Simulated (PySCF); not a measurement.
# Structure and vertical S1–T1 gap

Method: TDA wB97X-D/def2-TZVP excited states, vertical, gas phase in PySCF. Geometry: PBE0-D3(BJ)/def2-SVP.

Each molecule in one low-energy conformer.

(1) How does the vertical S1–T1 gap change along this series?
- CC=C=C(C)OC (H replaced by OCH3)
- CC=C=C(C)C=O (H replaced by CHO)
- CC=C=C(C)SC (H replaced by SCH3)

## Answers

(1) 
| molecule | S1 (eV) | S1 from | f(S1) | T1 (eV) | T1 from | S1 − T1 (eV) | S0–T1 spin-orbit coupling (cm⁻¹) | S1–T1 spin-orbit coupling (cm⁻¹) |
| --- | --- | --- | --- | --- | --- | --- | --- | --- |
| CC=C=C(C)OC | 5.21 | HOMO→LUMO | 0.002 | 4.39 | HOMO→LUMO+1 | 0.82 | 0.74 | 4.85 |
| CC=C=C(C)C=O | 4.04 | HOMO→LUMO | 0.000 | 3.54 | HOMO→LUMO | 0.50 | 51.30 | 0.04 |
| CC=C=C(C)SC | 4.66 | HOMO→LUMO | 0.000 | 4.21 | HOMO→LUMO+1 | 0.46 | 6.99 | 29.21 |

The vertical S1–T1 gap is lowest for CC=C=C(C)SC and highest for CC=C=C(C)OC.

Cost: 3 timed runs behind this (inputs of 15 to 17 atoms) needed 51 to 56 s of wall time each, on one thread of Arm Neoverse V2. The hosts were shared, so the times are rough.
